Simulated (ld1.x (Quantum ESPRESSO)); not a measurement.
# Cm, TM: configuration errors across variants

ld1.x (Quantum ESPRESSO) 7.5 input, shortened:

```
&input
   title='Cm', zed=96., rel=1, dft='PZ', iswitch=3,
   config='[Rn] 5f7 6d1 7s1 7p0'
 /
 &inputp
   pseudotype=2, tm=.true., lloc=2,
   nlcc=.false.
 /
4
6S  1  0   2.00   0.00  2.35  2.35  0.0
6P  2  1   6.00   0.00  1.55  1.55  0.0
5F  4  3   7.00   0.00  1.60  1.60  0.0
6D  3  2   1.00   0.00  3.95  3.95  0.0
 &test
   configts(1)='5f7 6s2 6p6 6d1 7s1 7p0'
 /
```

Occupied shells without a wave of their own: 7s. They enter only through the test configuration that unscreens the potential.

All-electron excitation energies from the reference (eV): (1) 5f7 6s2 6p6 6d1 7s2 7p0 -7.386; (2) 5f7 6s2 6p6 6d1 7s0 7p0 13.147; (3) 5f7 6s2 6p6 6d0 7s0 7p0 32.140; (4) 5f7 6s2 6p6 6d2 7s0 7p0 2.196; (5) 5f7 6s2 6p6 6d0 7s2 7p0 -1.966; (6) 5f7 6s2 6p6 6d0 7s2 7p1 -5.930; (7) 5f7 6s2 6p6 6d1 7s1 7p0 spin -7.451.

Spin tests fill each open shell by Hund’s rule, majority spin first.

For the base: The 7s level has no wave, so the channel is fitted at the deeper level alone: the likely source of the large errors.

On the changes marked as counting shells twice: ld1.x takes every shell without a wave as core, so the model core holds the marked electrons as well and exchange and correlation see them twice. This cancels in the reference configuration, but the file is broken for other ones, and its errors say nothing about a proper core correction.

Tests that are not counted but printed errors over 1 eV. “base”: 5f8 6s2 6p6 6d0 7s2 7p0 (solver errors, printed error -2578 eV); 5f7 6s2 6p6 6d1 7s2 7p0 (spin-polarised) (pseudo-atom not self-consistent, printed error -2518 eV). “wave 6s (bound): rc 2.35 bohr becomes 6s (bound): rc 2.40 bohr”: 5f8 6s2 6p6 6d0 7s2 7p0 (solver errors, printed error -2545 eV); 5f7 6s2 6p6 6d1 7s2 7p0 (spin-polarised) (pseudo-atom not self-consistent, printed error -2519 eV). “local potential all-electron potential smoothed inside 2.20 bohr (lloc = -2)”: 5f7 6s2 6p6 6d1 7s2 7p0 (spin-polarised) (solver errors, printed error -2639 eV). “core correction a·sin(br)/r model core inside 1.26 bohr (7s counted twice)”: 5f8 6s2 6p6 6d0 7s2 7p0 (solver errors, printed error -2594 eV). “all radii scaled by about 1.16 (s 2.74, p 1.80, d 4.60, f 1.86 bohr)”: 5f8 6s2 6p6 6d0 7s2 7p0 (solver errors, printed error -2566 eV); 5f7 6s2 6p6 6d1 7s2 7p0 (spin-polarised) (solver errors, printed error -2510 eV).

1 further variants failed, have other tests or another functional or relativity, and are left out.

The file “base” misses its own reference levels by 1.4 eV. The file “wave 6s (bound): rc 2.35 bohr becomes 6s (bound): rc 2.40 bohr” misses its own reference levels by 1.5 eV. The file “local potential all-electron potential smoothed inside 2.20 bohr (lloc = -2)” misses its own reference levels by 2.7 eV. The file “core correction a·sin(br)/r model core inside 1.26 bohr (7s counted twice)” misses its own reference levels by 1.4 eV. The file “all radii scaled by about 1.16 (s 2.74, p 1.80, d 4.60, f 1.86 bohr)” misses its own reference levels by 1.9 eV. The file “wave 6p (bound): rc 1.55 bohr becomes 6p (bound): rc 1.04 bohr” misses its own reference levels by 1.4 eV.

Errors AE − PS in meV (a dash: test not solved or not reliable):

| change | (1) | (2) | (3) | (4) | (5) | (6) | (7) | bound ghosts |
| --- | --- | --- | --- | --- | --- | --- | --- | --- |
| base | +1144 | -1844 | -2362 | -1397 | +1506 | +1420 | +7313 | none |
| wave 6s (bound): rc 2.35 bohr becomes 6s (bound): rc 2.40 bohr | +1178 | -1893 | -2421 | -1437 | +1547 | +1459 | +7293 | none |
| local potential all-electron potential smoothed inside 2.20 bohr (lloc = -2) | +2119 | -3425 | -4345 | -2657 | +2710 | +2611 | +7640 | none |
| core correction a·sin(br)/r model core inside 1.26 bohr (7s counted twice) | +1061 | -1953 | -2712 | -1406 | +1497 | +1276 | +3038 | none |
| all radii scaled by about 1.16 (s 2.74, p 1.80, d 4.60, f 1.86 bohr) | +1537 | -2426 | -2951 | -1872 | +2012 | +1894 | +6897 | none |
| wave 6p (bound): rc 1.55 bohr becomes 6p (bound): rc 1.04 bohr | +1145 | -1842 | -2361 | -1398 | +1505 | +1391 | +7849 | none |

Give the same row for: wave 5f (bound): rc 1.60 bohr becomes 5f (bound): rc 1.98 bohr.

+1144, -1845, -2363, -1396, +1506, +1420, +6803; bound ghosts: none. Not counted: 5f8 6s2 6p6 6d0 7s2 7p0 (solver errors, printed error -2560 eV); 5f7 6s2 6p6 6d1 7s2 7p0 (spin-polarised) (solver errors, printed error -2495 eV).

Cost: 7 timed runs behind this needed 3 to 12 s of wall time each (median 3.8 s), on one thread (processor not recorded).
